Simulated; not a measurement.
Species: Hs+. Configuration: [Rn] 5f14 6d5 7s2.

All-electron calculation, scalar-relativistic Kohn-Sham, LDA (Slater exchange, Perdew-Wang correlation), spin-polarised, spherical densities, finite nucleus; open shells are filled with parallel spins first (spin-orbit coupling, left out, can overturn this in heavy ions); Fermi nuclear charge, rms radius 5.97 fm (estimated from 0.836 A^(1/3) + 0.57 fm). Program: a radial shooting solver on a logarithmic mesh with Libxc functionals.

Energy parts (eV):
| part | energy |
|---|---|
| total | -1156615.99 |
| kinetic | 1484787.27 |
| electron-nucleus | -3040877.89 |
| Hartree | 416246.94 |
| exchange-correlation | -16772.30 |

Orbitals (lengths in bohr, moments of r in powers of bohr; <r^-3> diverges for s and p1/2):
orbital  occ.  eigenvalue (eV)  <r^-3>       <r^4>
1s up       1        -174009.9       -   7.859e-08
1s down     1        -174009.9       -   7.859e-08
2s up       1        -34802.39       -   9.813e-06
2s down     1        -34802.25       -   9.813e-06
2p up       3        -26832.74   97360  0.00001108
2p down     3        -26832.62   97360  0.00001108
3s up       1        -9232.826       -   0.0003474
3s down     1        -9232.763       -   0.0003474
3p up       3        -7094.094   25210   0.0004877
3p down     3        -7094.030   25210   0.0004877
3d up       5        -5689.144    2337   0.0003892
3d down     5        -5689.047    2337   0.0003892
4s up       1        -2582.505       -    0.006548
4s down     1        -2582.390       -    0.006548
4p up       3        -1889.136    7193     0.01021
4p down     3        -1889.024    7193     0.01021
4d up       5        -1354.325   625.3     0.01243
4d down     5        -1354.198   625.3     0.01243
4f up       7        -842.1003   146.4     0.01164
4f down     7        -841.9801   146.4     0.01164
5s up       1        -647.9638       -     0.09782
5s down     1        -647.7162       -     0.09782
5p up       3        -419.1178    2000      0.1749
5p down     3        -418.8822    2000      0.1748
5d up       5        -228.0338   150.5      0.3130
5d down     5        -227.7663   150.6      0.3115
5f up       7         -53.1315   23.33       1.029
5f down     7         -52.5311   23.56      0.9876
6s up       1        -115.3407       -       1.953
6s down     1        -114.1476       -       1.908
6p up       3         -58.0424   353.9       5.173
6p down     3         -55.9633   363.4       5.040
6d up       5         -15.3690   13.71       32.09
6d down     0         -12.8084   13.44       38.48
7s up       1         -16.7335       -       80.03
7s down     1         -14.7061       -       95.96

The highest occupied level is 7s down at -14.706 eV. The spin density at the nucleus is -3.1 e/bohr^3 (1s -1.1, 2s -7.4, 3s 2.2, 4s 2.9, 5s -0.2, 6s -131.6, 7s 132.2).

The run behind this needed 4.4 s (wall time) on one thread (processor not recorded).
